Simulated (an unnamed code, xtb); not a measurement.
# Relative energy of two isomers of C3H4O4S

Structure I: `O=S1(=O)C=COCO1`, a singlet. Structure II: `O=C1COS(=O)(=O)C1`, a singlet. Both are isolated molecules in the gas phase, relaxed with B3LYP-D3(BJ)/def2-SVP; the shapes shown needn't be the lowest conformers.

I (Å):

```xyz
12

C    -2.9263   -0.4834   -1.9014
C    -2.2215    0.6626   -1.9789
C    -0.4893   -0.1214   -0.6082
O    -2.6529   -2.0407    0.2359
O    -2.2800   -3.0506   -2.0582
O    -1.0049    0.8902   -1.4708
O    -0.6395   -1.3939   -1.1689
S    -2.2354   -1.9206   -1.1540
H    -3.9185   -0.5969   -2.3370
H    -2.6137    1.5331   -2.5120
H    -1.0131   -0.0551    0.3624
H     0.5837    0.0733   -0.4987
```

II (Å):

```json
{"atom": "C", "x (Å)": "-2.6883", "y (Å)": "-0.9318", "z (Å)": "-0.5716"}
{"atom": "C", "x (Å)": "-2.4233", "y (Å)": "-1.6180", "z (Å)": "-1.9193"}
{"atom": "C", "x (Å)": "-1.5244", "y (Å)": "-0.0017", "z (Å)": "-0.2236"}
{"atom": "O", "x (Å)": "-3.6703", "y (Å)": "-1.0983", "z (Å)": "0.0953"}
{"atom": "O", "x (Å)": "-1.1210", "y (Å)": "-1.2486", "z (Å)": "-2.3609"}
{"atom": "O", "x (Å)": "-1.5747", "y (Å)": "1.2413", "z (Å)": "-2.5625"}
{"atom": "O", "x (Å)": "0.6942", "y (Å)": "0.3712", "z (Å)": "-1.7919"}
{"atom": "S", "x (Å)": "-0.7499", "y (Å)": "0.2871", "z (Å)": "-1.8364"}
{"atom": "H", "x (Å)": "-3.2047", "y (Å)": "-1.3171", "z (Å)": "-2.6387"}
{"atom": "H", "x (Å)": "-2.4469", "y (Å)": "-2.7112", "z (Å)": "-1.7975"}
{"atom": "H", "x (Å)": "-1.8579", "y (Å)": "0.9410", "z (Å)": "0.2263"}
{"atom": "H", "x (Å)": "-0.7869", "y (Å)": "-0.5099", "z (Å)": "0.4162"}
```

Quicker runs give these differences E(II) − E(I): GFN2-xTB −0.265 eV; HF/STO-3G −0.614 eV (at GFN2-xTB geometries); r2SCAN-D4/def2-SVP −0.607 eV (at GFN2-xTB geometries).

Question: Estimate E(II) − E(I) at the level CCSD(T)/def2-SVP + ΔMP2/def2-TZVPP.

Answer: Calculated at CCSD(T)/def2-SVP + ΔMP2/def2-TZVPP: E(II) − E(I) = −0.611 eV, so structure II lies lower.

The same difference at several levels:

| level | geometry | E(II) − E(I) (eV) | departure from the last row (eV) | job, with rough time for the two |
| --- | --- | --- | --- | --- |
| GFN2-xTB | GFN2-xTB | −0.265 | +0.346 | optimisation |
| HF/STO-3G | GFN2-xTB | −0.614 | −0.003 | single point, 0.44 s |
| r2SCAN-D4/def2-SVP | GFN2-xTB | −0.607 | +0.004 | single point, 4.5 s |
| B3LYP-D3(BJ)/def2-SVP | B3LYP-D3(BJ)/def2-SVP | −0.575 | +0.036 | optimisation, 48 s |
| HF/def2-SVP | B3LYP-D3(BJ)/def2-SVP | −0.652 | −0.041 | part of the CCSD(T) run |
| MP2/def2-SVP | B3LYP-D3(BJ)/def2-SVP | −0.741 | −0.130 | part of the CCSD(T) run |
| CCSD(T)/def2-SVP | B3LYP-D3(BJ)/def2-SVP | −0.680 | −0.069 | single point |
| CCSD(T)/def2-SVP + ΔMP2/def2-TZVPP | B3LYP-D3(BJ)/def2-SVP | −0.611 |  | single point, 91 s |

As drawn, II has 1 C=O, 2 C–C in place of 1 C=C, 2 C–O. Structure I has a 6-membered ring, II a 5-membered ring.

The levels shown agree on the order. The largest departure from CCSD(T)/def2-SVP + ΔMP2/def2-TZVPP is that of GFN2-xTB, 0.346 eV. The last row adds to CCSD(T) the change of the MP2 difference between the two basis sets, here +0.069 eV.

With thermal terms from frequencies at re-optimised GFN2-xTB minima (ideal gas, soft modes damped towards free rotors, one conformer each, 298.15 K, 1 atm): on the last row, ΔE + ΔZPE = −0.644, ΔH = −0.635, ΔG = −0.662 eV.

The correlated steps freeze 12 core orbitals. Programs: unnamed code, xtb 6.7.1; the last row on 4 threads of Arm Neoverse V1 on a shared host.

Wall time of the runs with 12 atoms in the input: unnamed code (10 runs), 0.22 to 36 s each. They ran on 4 threads of Arm Neoverse V1. The times give a sense of scale. The machines were shared, so the times are rough. The unnamed code was a development build.
